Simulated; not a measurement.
Reactions of CH₉BSi₃ (`C[SiH]1[SiH2]B1[SiH3]`).

Calculated with an electronic-structure code (gas phase, PBE0-D4/def2-TZVP geometries, no zero-point term in ΔE). CCSD(T)/CBS adds triple-zeta CCSD(T) − MP2 to the extrapolated MP2 energy (def2 sets, frozen cores). This one scheme is used for every species. Functionals use def2-TZVPP. For Ge outer-core shells are correlated without core-valence functions, which leaves a few kJ/mol of doubt a bond. Scalar relativity is left out up to krypton. Each species was taken in one conformer, which may not be the lowest.

```json
{"reaction": "`C[SiH]1[SiH2]B1[SiH3]` → `C[SiH2][SiH]1B[SiH2]1`", "r2SCAN-D4 (eV)": "0.03", "HF/CBS(def2) (eV)": "0.08", "CCSD(T)/CBS(def2) (eV)": "0.05"}
{"reaction": "`C[SiH]1[SiH2]B1[SiH3]` + `NB(O)O` → `C[SiH]1[SiH2]B1N` + `OB(O)[SiH3]`", "r2SCAN-D4 (eV)": "0.43", "HF/CBS(def2) (eV)": "0.32", "CCSD(T)/CBS(def2) (eV)": "0.49"}
{"reaction": "`C[SiH]1[SiH2]B1[SiH3]` + H₂ → `C[SiH]1B[SiH2]1` + SiH₄", "r2SCAN-D4 (eV)": "0.04", "HF/CBS(def2) (eV)": "-0.35", "CCSD(T)/CBS(def2) (eV)": "0.01"}
{"reaction": "`C[SiH]1[SiH2]B1[SiH3]` + `CCN` → `CC[SiH3]` + `C[SiH]1[SiH2]B1N`", "r2SCAN-D4 (eV)": "-1.51", "HF/CBS(def2) (eV)": "-1.72", "CCSD(T)/CBS(def2) (eV)": "-1.44"}
{"reaction": "`C[SiH]1[SiH2]B1[SiH3]` + NH₃ → `C[SiH]1[SiH2]B1N` + SiH₄", "r2SCAN-D4 (eV)": "-0.84", "HF/CBS(def2) (eV)": "-1.18", "CCSD(T)/CBS(def2) (eV)": "-0.76"}
{"reaction": "`C[SiH]1[SiH2]B1[SiH3]` + `BO[SiH2]S` → `BO[SiH2]S[SiH3]` + `C[SiH]1B[SiH2]1`", "r2SCAN-D4 (eV)": "-0.44", "HF/CBS(def2) (eV)": "-0.48", "CCSD(T)/CBS(def2) (eV)": "-0.43"}
{"reaction": "`C[SiH]1[SiH2]B1[SiH3]` → `[SiH3]C1B[SiH2][SiH2]1`", "r2SCAN-D4 (eV)": "-0.69", "HF/CBS(def2) (eV)": "-0.89", "CCSD(T)/CBS(def2) (eV)": "-0.73"}
{"reaction": "`C[SiH]1[SiH2]B1[SiH3]` + `O=[CH][GeH3]` → `O=[CH][GeH2][SiH3]` + `C[SiH]1B[SiH2]1`", "r2SCAN-D4 (eV)": "-0.03", "HF/CBS(def2) (eV)": "-0.02", "CCSD(T)/CBS(def2) (eV)": "0.00"}
```

Largest T1 diagnostic: 0.015, for `C[SiH]1[SiH2]B1N`.

Wall times of runs on species here (2 to 14 atoms): PBE0-D4/def2-TZVPP single point (16 runs), 0.05 to 6.5 s each on 2 to 4 threads; r2SCAN-D4/def2-TZVPP single point (16 runs), 0.2 to 8.5 s each on 2 to 4 threads; CCSD(T)/def2-TZVPP single point (16 runs), 0.1 s to 18 min each on 2 to 4 threads, plus one NVIDIA H100 GPU for one of the runs; PBE0-D4/def2-TZVP vibrational analysis (10 runs), 0.15 s to 3.6 min each on 2 threads. They ran on various AMD EPYC, Arm Neoverse and Intel Xeon processors (where recorded). Some hosts and some GPUs were shared, so the times are rough. The program was a development build.
